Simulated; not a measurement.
Input (CAM-B3LYP/def2-TZVPD):

Input:
```yaml
crystal:
  periodic: [false, false, false]
  atoms:
    - {symbol: C, position_ang: [1.44426070, -0.53658161, -0.27402555]}
    - {symbol: C, position_ang: [1.36902390, 0.90871354, 0.23061831]}
    - {symbol: C, position_ang: [-0.09966705, 0.54899598, 0.74559223]}
    - {symbol: C, position_ang: [0.14065038, -0.72927474, 0.15909879]}
    - {symbol: C, position_ang: [-1.28634728, -0.95967727, -0.32215211]}
    - {symbol: C, position_ang: [-1.37294596, 0.60773327, -0.18472220]}
    - {symbol: H, position_ang: [2.26019345, -1.18278387, -0.58882787]}
    - {symbol: H, position_ang: [1.29799486, 1.63376910, -0.58908418]}
    - {symbol: H, position_ang: [2.10293262, 1.28829290, 0.96136211]}
    - {symbol: H, position_ang: [-1.43086623, -1.37938019, -1.32226701]}
    - {symbol: H, position_ang: [-1.92490781, -1.48935370, 0.39132526]}
    - {symbol: H, position_ang: [-1.16856776, 1.04398640, -1.17825130]}
    - {symbol: H, position_ang: [-2.30662743, 1.04601428, 0.19928636]}
basis:
  gaussian:
    orbitals: def2-TZVPD
hamiltonian:
  xc: {name: CAM-B3LYP}
total_charge: -1
output: {forces: true}
```

Output:

```
Functional definition: CAM-B3LYP
integrals: 0.27 GiB planned
1401 factors; their error is unknown
integrals: 0.32 GiB planned
627 factors; integrals over basis functions are off by at most 7.1e-6 eV
0.46 GiB of the device are held for the grids
1.85 GiB of device memory are held for the factors and their scratch space
mean field: 1.98 GiB planned
mean field evaluation 1: about -6325.2302 eV, gradient 4.2e1 eV
mean field evaluation 2: about -6323.3313 eV, gradient 5.1e1 eV
mean field evaluation 4: about -6329.8405 eV, gradient 3.2e0 eV
mean field evaluation 8: about -6329.8645 eV, gradient 6.8e-2 eV
mean field evaluation 16: about -6329.8162 eV, gradient 8.9e-4 eV
mean field -6329.81621718 eV, -232.6164554777 hartree, gradient 3.5e-5 eV, S^2 0.000000; 0 other end points of the search recorded, 0 dependent functions left out
the calculation of the forces begins
reference -6329.81637694 eV, -232.6164613490 hartree; 22, 22 occupied and 263, 263 virtual orbitals, 1401 factors
Total energy: -6329.81637694 eV, -232.6164613490 hartree
Atom 0 at     1.444261    -0.536582    -0.274026 Å, force    -0.267219     0.079400     0.247033 eV/Å
Atom 1 at     1.369024     0.908714     0.230618 Å, force    -0.103002    -0.082565     0.021166 eV/Å
Atom 2 at    -0.099667     0.548996     0.745592 Å, force     0.130724    -0.221278    -0.335521 eV/Å
Atom 3 at     0.140650    -0.729275     0.159099 Å, force     0.056466     0.306239    -0.096864 eV/Å
Atom 4 at    -1.286347    -0.959677    -0.322152 Å, force     0.051434     0.123632     0.076384 eV/Å
Atom 5 at    -1.372946     0.607733    -0.184722 Å, force     0.088709    -0.152855     0.044075 eV/Å
Atom 6 at     2.260193    -1.182784    -0.588828 Å, force    -0.075077     0.042117    -0.021639 eV/Å
Atom 7 at     1.297995     1.633769    -0.589084 Å, force    -0.006734    -0.044114     0.036966 eV/Å
Atom 8 at     2.102933     1.288293     0.961362 Å, force    -0.062221    -0.048420    -0.044328 eV/Å
Atom 9 at    -1.430866    -1.379380    -1.322267 Å, force     0.025045     0.018271     0.055033 eV/Å
Atom 10 at    -1.924908    -1.489354     0.391325 Å, force     0.055914     0.037948    -0.032968 eV/Å
Atom 11 at    -1.168568     1.043986    -1.178251 Å, force     0.015650    -0.011965     0.069530 eV/Å
Atom 12 at    -2.306627     1.046014     0.199286 Å, force     0.090309    -0.046408    -0.018867 eV/Å
Dipole moment:    -0.277492    -0.115405    -0.444303 e Å
```

It need not be the lowest isomer of its formula. Whether it binds its extra electron was not tested at this geometry.
